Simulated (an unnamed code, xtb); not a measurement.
One start, two levels: Al2(mu-H)2(OH)4 (started with both hydrogen bridges lopsided; bonds as drawn, with only the shorter Al–H contacts: 1 Al–Al, 2 Al–H, 4 Al–O, 4 H–O), torsions set: O4-Al1-Al2-O9 = -60 deg.

```xyz
12

Al    -0.0061     0.8826    -0.9158
Al    -0.0301    -0.9149     0.8905
H     -0.5198     0.6663     0.8952
O      0.3098     2.4050    -0.4070
H      0.4799     3.2619    -0.0470
O     -0.5979     0.4147    -2.3683
H     -0.8963     0.0271    -3.1747
H      1.1512    -0.1743    -0.3893
O      1.3580    -1.1176     1.7318
H      2.1979    -1.1197     2.1635
O     -1.3260    -1.9135     0.8517
H     -2.1205    -2.4176     0.7694
```
Charge 0, spin multiplicity 1.

With GFN2-xTB as run in xtb the first stationary point (minimum) lies 14.4 kcal/mol below the start; the bridges open further, leaving each hydride bonded to one Al only; point group C2h.

Task: What does PBE0/def2-TZVP, restricted (unnamed code) give from the same start?

Result: A different structure: the first stationary point (minimum) lies 34.7 kcal/mol below the start; both hydrogen bridges become nearly symmetric (Al1–H3 and Al2–H8 shorten), giving the doubly bridged dimer; point group Ci.
Bond lengths (Å): Al1–Al2 2.566, Al1–H3 1.730, Al1–O4 1.690, Al1–O6 1.689, Al1–H8 1.746, Al2–H3 1.746, Al2–H8 1.730, Al2–O9 1.689, Al2–O11 1.690, O4–H5 0.955, O6–H7 0.955, O9–H10 0.955, O11–H12 0.955; angles (°): Al2–Al1–H3 42.7, Al2–Al1–O4 113.9, Al2–Al1–O6 122.9, Al2–Al1–H8 42.2, H3–Al1–O4 106.2, H3–Al1–O6 114.9, H3–Al1–H8 84.8, O4–Al1–O6 123.2, O4–Al1–H8 108.6, O6–Al1–H8 112.4, Al1–Al2–H3 42.2, Al1–Al2–H8 42.7, Al1–Al2–O9 122.9, Al1–Al2–O11 113.9 (the first ones only). PBE0: Another start of this set ends 16.6 kcal/mol lower at this level (bonds 1 Al–Al, 3 Al–H, 5 Al–O, 4 H–O; C1). Bonds are judged by distance (1.2 times the sum of covalent radii, 1.32 for bridging hydrogen, 1.5 where pieces are held stiffly; atoms across a flat four-ring of two O, N, S or halogen bridges, and doubly bridged s-block atoms, are not joined).
